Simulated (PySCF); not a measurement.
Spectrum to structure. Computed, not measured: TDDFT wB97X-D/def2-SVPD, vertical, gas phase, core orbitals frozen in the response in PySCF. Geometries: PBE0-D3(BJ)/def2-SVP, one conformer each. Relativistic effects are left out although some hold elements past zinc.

| state | E (eV) | λ (nm) | f |
| --- | --- | --- | --- |
| S1 | 6.42 | 193.2 | 0.018 |
| S2 | 6.87 | 180.5 | 0.036 |
| S3 | 7.23 | 171.6 | 0.0085 |
| S4 | 7.29 | 170.1 | 0.074 |
| S5 | 7.72 | 160.6 | 0.104 |
| S6 | 7.91 | 156.8 | 0.250 |
| S7 | 7.94 | 156.2 | 0.025 |
| S8 | 8.09 | 153.3 | 0.075 |
| S9 | 8.37 | 148.1 | 0.022 |
| S10 | 8.40 | 147.7 | 0.020 |

Triplets computed (Tamm–Dancoff): 5.84, 6.24, 6.91, 6.98 eV.

Question: Which structure fits? All have the formula CH10GeOSi2.
A. `O[Si@@H]([SiH2]C)[GeH3]`
B. `C[Si@@H]([GeH3])O[SiH3]`
C. `CO[Si@H]([SiH3])[GeH3]`
D. `[SiH3]O[SiH2][CH2][GeH3]`

Answer: B. Its S1 lies at 6.42 eV; the nearest of the others has S1 at 5.98 eV. S1 is HOMO→LUMO (84%). Löwdin shares by element: HOMO germanium 30%, silicon 23% or more, oxygen 15%, carbon 7% (atoms not listed hold the other 24%); LUMO silicon 35%, germanium 21%, oxygen 10% (atoms not listed hold the other 34%). At the same level the other candidates give, for their lowest levels:
- `[SiH3]O[SiH2][CH2][GeH3]`: 7.41 eV (f 0.002); 7.46 eV (f 0.009); 8.01 eV (f 0.014); 8.11 eV (f 0.022); 8.24 eV (f 0.010); T1 7.13 eV; HOMO -10.20, LUMO 1.60 eV
- `C[SiH2][Si@H](O)[GeH3]`: 5.71 eV (f 0.022); 6.36 eV (f 0.006); 6.72 eV (f 0.156); 6.92 eV (f 0.077); 7.30 eV (f 0.015); T1 5.19 eV; HOMO -9.21, LUMO 0.98 eV
- `CO[Si@H]([SiH3])[GeH3]`: 5.98 eV (f 0.031); 6.58 eV (f 0.006); 6.70 eV (f 0.162); 7.09 eV (f 0.047); 7.31 eV (f 0.129); T1 5.40 eV; HOMO -9.29, LUMO 1.18 eV

Shape of the structure used: `[CH3:1][Si@@H:2]([GeH3:3])[O:4][SiH3:5]`: C1–Si2–O4–Si5 -96°.

Without π bonds the low states are Rydberg-like; a valence basis with one diffuse set may place them up to an eV too high.

Run times: 4 timed runs behind this (TDDFT wB97X-D/def2-SVPD; inputs of 15 atoms) needed 2 to 4.6 min of wall time each, on one thread of various Arm Neoverse processors. The hosts were shared, so the times are rough.
